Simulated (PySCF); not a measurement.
Substituent effects on chemical shifts

Parent skeleton `[CH3:1][NH:2][CH:3]1[CH:4]=[N:5][SiH2:6][CH2:7]1`; one hydrogen on atom 2 is replaced by X. Hydrogens on one atom are averaged.

Theoretical values (PySCF 2.14.0 with density-fitted response routines): geometry: GFN2-xTB, GIAO PBE0/pcSseg-1 shieldings. Single conformer, relativity neglected, fast rotation and ring inversion assumed for equivalent nuclei, gas phase.

δ = σ(ref) − σ, references computed at the same level: $^{13}$C and $^{29}$Si and $^{1}$H vs TMS; $^{15}$N against NH3.

(1) Give δ (ppm) for X = allyl, COCH3, vinyl, cPr, C2H5, CH3, CHO.

(2) Which position responds most, and to which substituents?

## Answers

(1) 
```
    X                        SMILES    C1     N2    C3     C4     N5   Si6    C7  H(C1)  H(C3)
allyl    C=CCN(C)[C@@H]1C=N[SiH2]C1  38.7   50.8  74.7  197.3  388.2  -0.6   0.0   2.22   4.04
COCH3  CC(=O)N(C)[C@@H]1C=N[SiH2]C1  32.7  132.2  66.5  194.0  395.6  -2.0  11.0   2.78   5.92
vinyl      C=CN(C)[C@H]1C=N[SiH2]C1  32.0   92.2  78.3  194.2  395.2  -0.8   9.5   2.44   4.03
  cPr    CN(C1CC1)[C@H]1C=N[SiH2]C1  37.3   60.9  77.8  196.3  388.5   0.0   1.7   2.22   3.97
 C2H5       CCN(C)[C@H]1C=N[SiH2]C1  41.8   55.1  80.7  195.9  389.6   0.0   3.8   2.46   3.83
  CH3       CN(C)[C@@H]1C=N[SiH2]C1  42.4   39.4  79.5  196.0  388.6   1.2  -0.1   2.24   3.83
  CHO     CN(C=O)[C@@H]1C=N[SiH2]C1  31.2  140.2  62.5  191.5  401.0   1.2   9.1   2.70   5.81
```

(2) N2: from 39.4 ppm with CH3 to 140.2 ppm with CHO.

Experimental scales use liquid or dissolved standards, which lie at an offset from isolated NH3 (liquid NH3: subtract about 20 ppm). Unscaled 15N shifts of sp2 nitrogen come out 20 to 40 ppm too high even then.

Run times: 7 timed runs behind this (PBE0/pcSseg-1 NMR shielding; inputs of 19 to 24 atoms) took 45 to 71 s of wall time each (median 65 s), on one thread of Arm Neoverse V1. The hosts were shared with other jobs, which can slow a run.
